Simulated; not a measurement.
Reactions of BH3OZn (`[BH2][Zn][OH]`).

Computed with an electronic-structure code on PBE0-D4/def2-TZVP structures; ΔE is electronic, products minus reactants. CBS: MP2 limit from def2 TZ/QZ plus the TZ coupled-cluster correction, frozen cores. Functionals use def2-TZVPP. def2 core potentials past Kr. For Ge, Sb, Se outer-core shells are correlated without core-valence functions, which leaves a few kJ/mol of doubt a bond. Scalar relativity is left out up to krypton. One conformer a species, not always the lowest. Close contacts that the SMILES don't draw, and that count in the energies: S···B 2.15 Å in `CBCS`.

```json
{"reaction": "`[BH2][Zn][OH]` + `[CH3][AlH][S][SiH3]` → `[BH2][Zn][S][SiH3]` + `[CH3][AlH][OH]`", "r2SCAN-D4 (kJ/mol)": "-74", "CCSD/CBS(def2) (kJ/mol)": "-78", "ωB97X-V (kJ/mol)": "-74"}
{"reaction": "`[BH2][Zn][OH]` + `[F][GeH2][CH2][SiH3]` → `[OH][Zn][SiH3]` + `B[CH2][GeH2][F]`", "r2SCAN-D4 (kJ/mol)": "-67", "CCSD/CBS(def2) (kJ/mol)": "-62", "ωB97X-V (kJ/mol)": "-61"}
{"reaction": "`[BH2][Zn][OH]` + `CBCS` → `C[BH][Zn][OH]` + `BCS`", "r2SCAN-D4 (kJ/mol)": "30", "CCSD/CBS(def2) (kJ/mol)": "21", "ωB97X-V (kJ/mol)": "22"}
{"reaction": "`[BH2][Zn][OH]` + `C#C[SeH]` → `[OH][Zn][SeH]` + `BC#C`", "r2SCAN-D4 (kJ/mol)": "-219", "CCSD/CBS(def2) (kJ/mol)": "-226", "ωB97X-V (kJ/mol)": "-212"}
{"reaction": "`[BH2][Zn][OH]` + `[CH3][Sb]([CH3])[SiH3]` → `[BH2][Sb]([CH3])[CH3]` + `[OH][Zn][SiH3]`", "r2SCAN-D4 (kJ/mol)": "-17", "CCSD/CBS(def2) (kJ/mol)": "-17", "ωB97X-V (kJ/mol)": "-15"}
{"reaction": "`[BH2][Zn][OH]` + `N=C(O)BN` → `BBC(=N)O` + `[NH2][Zn][OH]`", "r2SCAN-D4 (kJ/mol)": "155", "CCSD/CBS(def2) (kJ/mol)": "155", "ωB97X-V (kJ/mol)": "156"}
```

Q: Give the CCSD(T)/CBS values in the same order. (Best estimate.)

A: The calculation gave: -76, -62, 26, -223, -18, 157 kJ/mol.

Largest T1 diagnostic: 0.017, for `[NH2][Zn][OH]`.

Wall-clock times of runs on species here (5 to 13 atoms): PBE0-D4/def2-TZVPP single point (18 runs), 1.4 to 6.5 s each; r2SCAN-D4/def2-TZVPP single point (18 runs), 2.1 to 11 s each; wB97X-V/def2-TZVPP single point (18 runs), 3.7 to 18 s each; PBE0-D4/def2-TZVP relaxation (18 runs), 9 to 80 s each; CCSD(T)/def2-TZVPP single point (12 runs), 7.5 s to 9.5 min each; PBE0-D4/def2-TZVP vibrational analysis (13 runs), 39 s to 6.4 min each. They ran on 2 to 4 threads of various AMD EPYC, Arm Neoverse and Intel Xeon processors (where recorded). Some hosts were shared, and the program was a development build.
